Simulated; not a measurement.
Reactions of CH5F2NSi, SMILES `N[SiH](F)CF`.

Calculated with an electronic-structure code (gas phase, PBE0-D4/def2-TZVP geometries, no zero-point term in ΔE). CBS: MP2 limit from def2 TZ/QZ plus the TZ coupled-cluster correction, frozen cores. This one scheme is used for every species. For Ge, Se outer-core shells are correlated without core-valence functions, which leaves a few kJ/mol of doubt a bond. Scalar relativity is left out up to krypton. Each species was taken in one conformer, which may not be the lowest.

Task: Order these by ΔE at CCSD(T)/CBS, lowest first. (Estimate.)
A. `N[SiH](F)CF` + H–F → `N[SiH](F)F` + `CF`
B. `N[SiH](F)CF` + CH₃NH₂ → `CNCF` + `N[SiH2]F`
C. `N[SiH](F)CF` + `[F][GeH2][AlH2]` → `FC[SiH](F)[AlH2]` + `[NH2][GeH2][F]`
D. `N[SiH](F)CF` + `NCSP` → `N[SiH](F)P` + `NCSCF`
E. `N[SiH](F)CF` + H₂Se → `N[SiH](F)[SeH]` + `CF`
F. `N[SiH](F)CF` + `CC(Cl)CCl` → `N[SiH](F)CCl` + `CC(Cl)CF`
G. `N[SiH](F)CF` + `CCl` → `FC[SiH](F)CCl` + NH₃

Result: A (-1.78 eV), E (-0.83 eV), F (-0.18 eV), B (+0.01 eV), D (+0.22 eV), G (+0.76 eV), C (+0.87 eV).

Largest T1 diagnostic: 0.012, for `N[SiH](F)P`.

Wall times of runs on species here (2 to 11 atoms): PBE0-D4/def2-TZVP relaxation (21 runs), 0.76 to 83 s each; PBE0-D4/def2-TZVP vibrational analysis (19 runs), 1.2 s to 3.9 min each. They ran on 2 to 4 threads of various AMD EPYC, Arm Neoverse and Intel Xeon processors (where recorded). Some hosts were shared, and the program was a development build.
